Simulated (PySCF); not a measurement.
Isomers of C5H9FO2, one GFN2-xTB conformer each. Single-point energies are computed at PBE0/pcSseg-1 (PySCF, gas phase, no added dispersion term), electronic only.

```tsv
SMILES	GFN2-xTB relative energy (kJ/mol)
F[C@H]1CCOCOC1	66.6
CC1(F)COCOC1	57.0
C[C@@H]1CCO[C@H](F)O1	0.0
```

Conformers: `[F:1][C@H:2]1[CH2:3][CH2:4][O:5][CH2:6][O:7][CH2:8]1` with F1–C2–C3–C4 72°, C2–C3–C4–O5 87°, C3–C4–O5–C6 -72°, C4–O5–C6–O7 63°; `[CH3:1][C:2]1([F:3])[CH2:4][O:5][CH2:6][O:7][CH2:8]1` with C1–C2–C4–O5 -171°, C2–C4–O5–C6 54°, C4–O5–C6–O7 -61°, O5–C6–O7–C8 61°; `[CH3:1][C@@H:2]1[CH2:3][CH2:4][O:5][C@H:6]([F:7])[O:8]1` with C1–C2–C3–C4 -78°, C2–C3–C4–O5 -54°, C3–C4–O5–C6 56°, C4–O5–C6–F7 71°.

Problem. What does PBE0/pcSseg-1 give for the same structures?

Solution. 
```
               SMILES  PBE0/pcSseg-1 E (Eh)  PBE0/pcSseg-1 (kJ/mol)  GFN2-xTB (kJ/mol)  point group
C[C@@H]1CCO[C@H](F)O1            -445.70887                     0.0                0.0           C1
         CC1(F)COCOC1            -445.68989                    49.8               57.0           Cs
       F[C@H]1CCOCOC1            -445.68346                    66.7               66.6           C1
```

Both levels put the same isomer lowest; measured from each level's own lowest isomer, the values differ by up to 7.2 kJ/mol (CC1(F)COCOC1: 57.0 against 49.8). 

Problem. Which frontier levels, dipoles and rotational constants go with these structures?

Solution. 
```json
{"SMILES": "C[C@@H]1CCO[C@H](F)O1", "HOMO (eV, PBE0/pcSseg-1)": "-8.16", "LUMO (eV)": "1.27", "dipole (D)": "2.72", "A, B, C (MHz)": "2757, 2291, 1727"}
{"SMILES": "CC1(F)COCOC1", "HOMO (eV, PBE0/pcSseg-1)": "-7.70", "LUMO (eV)": "1.16", "dipole (D)": "3.31", "A, B, C (MHz)": "3357, 1827, 1595"}
{"SMILES": "F[C@H]1CCOCOC1", "HOMO (eV, PBE0/pcSseg-1)": "-7.67", "LUMO (eV)": "1.40", "dipole (D)": "0.46", "A, B, C (MHz)": "3172, 1881, 1392"}
```

Timing: 3 timed runs behind this (PBE0/pcSseg-1 NMR shielding; inputs of 17 atoms) took 20 to 50 s of wall time each, on one thread of various Arm Neoverse and Intel Xeon processors. The hosts were shared, so the times are rough.
